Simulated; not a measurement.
Coulomb parameter of the 5f shell of the uranium ion U3+ in the model configuration [Rn] 5f1.5 7s1.5, as a second difference U = [E(n + 0.5) + E(n - 0.5) - 2 E(n)] / (0.5)^2 with all orbitals relaxed. "Bare": the charge of the atom changes with n. "Screened": the 7s shell takes up the change at fixed total charge, which measures U(5f,5f) + U(7s,7s) - 2 U(5f,7s). Method: Dirac Kohn-Sham, BLYP, spin-unpolarised, spherical densities, point nucleus; open shells are shared between the two j in proportion to 2j + 1; computed with a radial shooting solver on a logarithmic mesh with Libxc functionals.

case              configuration  E - E(n) (eV)
start          [Rn] 5f1.5 7s1.5          0.000
bare +0.5        [Rn] 5f2 7s1.5        -14.946
bare -0.5        [Rn] 5f1 7s1.5         18.507
screened +0.5      [Rn] 5f2 7s1         -3.929
screened -0.5      [Rn] 5f1 7s2          4.952

U(bare) = 14.244 eV, U(screened by 7s) = 4.091 eV.

Run times: 5 timed runs behind this took 0.2 to 0.21 s of wall time each (median 0.21 s), on one thread of Arm Neoverse V2. The hosts were shared with other jobs, which can slow a run.
